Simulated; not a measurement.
Someone meant to run MP2/STO-3G on C$_{3}$H$_{6}$NO (SMILES [CH2]N(C)C=O), doublet (typed; the unrestricted solution is spin-contaminated), at a GFN2-xTB geometry.

The program was given this input:
Input:
```yaml
crystal:
  periodic: [false, false, false]
  atoms:
    - {symbol: C, position_ang: [-0.57340588, -1.04248401, -0.84747629]}
    - {symbol: N, position_ang: [0.22580332, -0.27232099, -0.07484776]}
    - {symbol: C, position_ang: [1.57408486, -0.72022017, 0.18317111]}
    - {symbol: C, position_ang: [-0.22793319, 0.90634106, 0.45338122]}
    - {symbol: O, position_ang: [-1.34568634, 1.34977580, 0.28262936]}
    - {symbol: H, position_ang: [-0.19354223, -1.95873990, -1.24751590]}
    - {symbol: H, position_ang: [-1.57037703, -0.70052078, -1.03182152]}
    - {symbol: H, position_ang: [1.56102399, -1.68796428, 0.68836733]}
    - {symbol: H, position_ang: [2.08952465, 0.00057103, 0.81554840]}
    - {symbol: H, position_ang: [2.12384536, -0.82477924, -0.75424729]}
    - {symbol: H, position_ang: [0.53791799, 1.41765245, 1.05811220]}
basis:
  gaussian:
    orbitals: STO-3G
magnetization: {spin_polarized: true, initial_magnetization: 1}
correlation: {method: mp2}
scf:
  occupations: {method: fixed}
```

What the program printed (banner, timings and long lists left out):

```
Error: invalid value for `basis.gaussian`: such a run doesn't read scf.occupations; remove what it names
```

Problem. Diagnose this run.

Solution. A plane-wave key was typed in a Gaussian-basis run. The program stops before any SCF cycle: `Error: invalid value for 'basis.gaussian': such a run doesn't read scf.occupations; remove what it names`. Mend: drop it.
```diff
 correlation: {method: mp2}
-scf:
-  occupations: {method: fixed}
```
The mended run converges to -243.43948 Eh.
